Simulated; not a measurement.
Reactions of C2H8OSi, SMILES `CCO[SiH3]`.

Isolated molecules relaxed with PBE0-D4/def2-TZVP; ΔE leaves out vibrations. CCSD(T)/CBS is the MP2 limit (def2-TZVPP, def2-QZVPP) plus CCSD(T) − MP2 in def2-TZVPP, frozen cores. This one scheme is used for every species, atoms too. DFT in def2-TZVPP. Open shells (•) are unrestricted, without spin–orbit coupling. Spin–orbit coupling would lower the free atoms: a little for C, O, Si. def2 core potentials past Kr. For W outer-core shells are correlated without core-valence functions, so the limit isn't a true one: a few kJ/mol of doubt a bond, and 10 to 20 or more in all where bonds break to atoms. One conformer a species, not always the lowest.

```json
{"reaction": "`CCO[SiH3]` → `CC[O]`• + `[SiH3]`•", "ωB97M-V (kJ/mol)": "480", "MP2/CBS(def2) (kJ/mol)": "532", "B2PLYP (kJ/mol)": "469", "PBE-D4 (kJ/mol)": "447", "CCSD(T)/CBS(def2) (kJ/mol)": "493"}
{"reaction": "`CCO[SiH3]` + `BO` → `BOCO[SiH3]` + CH₄", "ωB97M-V (kJ/mol)": "13", "MP2/CBS(def2) (kJ/mol)": "20", "B2PLYP (kJ/mol)": "13", "PBE-D4 (kJ/mol)": "12", "CCSD(T)/CBS(def2) (kJ/mol)": "16"}
{"reaction": "`CCO[SiH3]` → SiH₄ + acetaldehyde", "ωB97M-V (kJ/mol)": "167", "MP2/CBS(def2) (kJ/mol)": "181", "B2PLYP (kJ/mol)": "156", "PBE-D4 (kJ/mol)": "153", "CCSD(T)/CBS(def2) (kJ/mol)": "170"}
{"reaction": "`CCO[SiH3]` → 2 C• + 8 H• + O• + Si•", "ωB97M-V (kJ/mol)": "4365", "MP2/CBS(def2) (kJ/mol)": "4392", "B2PLYP (kJ/mol)": "4314", "PBE-D4 (kJ/mol)": "4384", "CCSD(T)/CBS(def2) (kJ/mol)": "4363"}
{"reaction": "`CCO[SiH3]` + `C[SiH](O)F` → `CCO[SiH](C)F` + silanol", "ωB97M-V (kJ/mol)": "1", "MP2/CBS(def2) (kJ/mol)": "1", "B2PLYP (kJ/mol)": "2", "PBE-D4 (kJ/mol)": "2", "CCSD(T)/CBS(def2) (kJ/mol)": "1"}
{"reaction": "`CCO[SiH3]` + `[NH]=[W](=[NH])([OH])[Cl]` → `C[O][W](=[NH])(=[NH])[Cl]` + `CO[SiH3]`", "ωB97M-V (kJ/mol)": "60", "MP2/CBS(def2) (kJ/mol)": "63", "B2PLYP (kJ/mol)": "55", "PBE-D4 (kJ/mol)": "56", "CCSD(T)/CBS(def2) (kJ/mol)": "60"}
{"reaction": "`CCO[SiH3]` + `[OH][Al]([F])[F]` → `C[O][Al]([F])[F]` + `CO[SiH3]`", "ωB97M-V (kJ/mol)": "73", "MP2/CBS(def2) (kJ/mol)": "82", "B2PLYP (kJ/mol)": "70", "PBE-D4 (kJ/mol)": "72", "CCSD(T)/CBS(def2) (kJ/mol)": "77"}
{"reaction": "`CCO[SiH3]` + `OCS` → `[SiH3]OCS` + ethanol", "ωB97M-V (kJ/mol)": "1", "MP2/CBS(def2) (kJ/mol)": "1", "B2PLYP (kJ/mol)": "0", "PBE-D4 (kJ/mol)": "-1", "CCSD(T)/CBS(def2) (kJ/mol)": "1"}
```

Largest T1 diagnostic: 0.020, for `[NH]=[W](=[NH])([OH])[Cl]`.

Wall-clock times of runs on species here (4 to 15 atoms): PBE-D4/def2-TZVPP single point (19 runs), 0.3 to 7.5 s each on 2 to 4 threads, plus one NVIDIA H100 GPU for 2 of the runs; wB97M-V/def2-TZVPP single point (19 runs), 0.9 to 32 s each on 2 to 4 threads, plus one NVIDIA H100 GPU for 2 of the runs; CCSD(T)/def2-QZVPP single point (4 runs), 4.8 to 37 s each on 2 threads; PBE0-D4/def2-TZVP vibrational analysis (17 runs), 1.7 s to 3.2 min each on 2 to 4 threads. They ran on various AMD EPYC, Arm Neoverse and Intel Xeon processors (where recorded). Some hosts and some GPUs were shared, and the program was a development build.
